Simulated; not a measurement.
Reactions of CH7BO2SiTe, SMILES `C[SiH2][Te]B(O)O`.

Computed with an electronic-structure code on PBE0-D4/def2-TZVP structures; ΔE is electronic, products minus reactants. CCSD(T)/CBS is the MP2 limit (def2-TZVPP, def2-QZVPP) plus CCSD(T) − MP2 in def2-TZVPP, frozen cores. This one scheme is used for every species. Functionals use def2-TZVPP. Elements past krypton have def2 core potentials. For Ge, Te outer-core shells are correlated without core-valence functions, which leaves a few kJ/mol of doubt a bond. Scalar relativity is left out up to krypton. Each species was taken in one conformer, which may not be the lowest.

```tsv
reaction	CCSD(T)/CBS(def2) (kJ/mol)
`C[SiH2][Te]B(O)O` + H₂ → `OB(O)[TeH]` + `C[SiH3]`	55
`C[SiH2][Te]B(O)O` + H₂Te → `OB(O)[TeH]` + `C[SiH2][TeH]`	?
`C[SiH2][Te]B(O)O` + `C[SiH2]O` → `C[SiH2]OB(O)O` + `C[SiH2][TeH]`	-89
`C[SiH2][Te]B(O)O` + `C=CS` → `C=CS[SiH2]C` + `OB(O)[TeH]`	13
`C[SiH2][Te]B(O)O` + `C=C` → `C=C[Te][SiH2]C` + `OBO`	69
`C[SiH2][Te]B(O)O` → `OB(O)[TeH]` + `C[SiH]`	?
`C[SiH2][Te]B(O)O` + `[OH][GeH3]` → `OB(O)[O][GeH3]` + `C[SiH2][TeH]`	-92
`C[SiH2][Te]B(O)O` + SiH₄ → `OB(O)[Te][SiH3]` + `C[SiH3]`	7
`C[SiH2][Te]B(O)O` → `C[Te]B(O)O` + `[SiH2]`	?
`C[SiH2][Te]B(O)O` + `BC=C` → `OB(O)[TeH]` + `BC(=C)[SiH2]C`	73
```

Q: Fill in the missing values. (Best estimate.)

A: the program gave: `C[SiH2][Te]B(O)O` + H₂Te → `OB(O)[TeH]` + `C[SiH2][TeH]`: +7.8 kJ/mol; `C[SiH2][Te]B(O)O` → `OB(O)[TeH]` + `C[SiH]`: +308.3 kJ/mol; `C[SiH2][Te]B(O)O` → `C[Te]B(O)O` + `[SiH2]`: +335.0 kJ/mol.

Largest T1 diagnostic: 0.014, for `[SiH2]`.

Wall times of runs on species here (2 to 14 atoms): PBE0-D4/def2-TZVPP single point (22 runs), 0.05 to 7.5 s each on 2 to 4 threads, plus one NVIDIA H100 GPU for 3 of the runs; PBE0-D4/def2-TZVP vibrational analysis (19 runs), 0.15 s to 5.9 min each on 2 to 4 threads, plus one NVIDIA H100 GPU for one of the runs. They ran on various AMD EPYC, Arm Neoverse and Intel Xeon processors (where recorded). Some hosts and some GPUs were shared, and the program was a development build.
